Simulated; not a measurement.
Gas-phase electronic energies from the program, PBE0-D4/def2-TZVP geometries. CCSD(T)/CBS is the MP2 limit (def2-TZVPP, def2-QZVPP) plus CCSD(T) − MP2 in def2-TZVPP, frozen cores. Functionals use def2-TZVPP. Elements past krypton have def2 core potentials. For Cd outer-core shells are correlated without core-valence functions, which leaves a few kJ/mol of doubt a bond. Scalar relativity is left out up to krypton. One conformer a species, not always the lowest.

Consider the redistribution: `C[CH2][Cd][Cl]` + `C[CH2][ZnH]` → `[CH3][Cd][Cl]` + `CC[CH2][ZnH]`.

| level | ΔE (kJ/mol) |
| --- | --- |
| PBE-D4 | -16.9 |
| MP2/CBS(def2) | -20.2 |

**Question.** What does CCSD(T)/CBS give? (An estimate is asked.)

**Answer.** The calculation gave: -20.4 kJ/mol. The listed levels differ from it by 3.5, 0.2 kJ/mol.

Largest T1 diagnostic among the species: 0.013.

Wall-clock times of runs on species here: CCSD(T)/def2-TZVPP single point (2 runs), 25 s to 3.9 min each. They ran on 2 to 4 threads of Arm Neoverse V1 (where recorded). Some shared hosts; development build.
